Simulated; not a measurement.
Program: an electronic-structure code.

input.yaml

```yaml
crystal:
  periodic: [false, false, false]
  atoms:
    - { symbol: Si, position_ang: [-0.261201, -0.398705, 0.031104] }
    - { symbol: O, position_ang: [-0.451772, -1.018286, 1.538205] }
    - { symbol: Si, position_ang: [-1.303984, -0.256655, 2.757642] }
    - { symbol: H, position_ang: [-2.717507, -0.311047, 2.515118] }
    - { symbol: H, position_ang: [-1.015895, -0.969175, 3.966792] }
    - { symbol: H, position_ang: [-0.910726, 1.114913, 2.916255] }
    - { symbol: O, position_ang: [1.165104, 0.433016, -0.227069] }
    - { symbol: H, position_ang: [1.818049, -0.221087, -0.610546] }
    - { symbol: O, position_ang: [-1.510118, 0.695847, -0.154771] }
    - { symbol: H, position_ang: [-1.229525, 1.367155, -0.840194] }
    - { symbol: O, position_ang: [-0.246669, -1.673438, -1.050671] }
    - { symbol: H, position_ang: [-0.831555, -2.391737, -0.672065] }
basis:
  gaussian: { orbitals: STO-3G }
hamiltonian:
  xc: { name: BHLYP }
  dispersion: d4
md:
  timestep: 4.0
  n_steps: 25
  ensemble: nvt_langevin
  temperature: 200.0
  initial_velocities: maxwell_boltzmann
  seed: 48774
  friction: 0.02
  masses: [{ species: Si, mass: 0.0 }]
```

Command:

```bash
$ dft run input.yaml --threads 1 --pin off --max-ram 2048MiB --backend cpu --events-out ev --progress --plain --runs-dir out
```

Problem. Does this input run?

Solution. The input was rejected before any iteration.

```
Error: invalid value for `md.masses[].mass`: must be finite and > 0; got 0 u
```

Timing: the BHLYP-D4/STO-3G dynamics run behind this (12 atoms in its input) lasted 0.03 s of wall time on one thread of Intel Xeon 6975P-C (Granite Rapids). The host was shared, so the time is rough. The program was a development build.
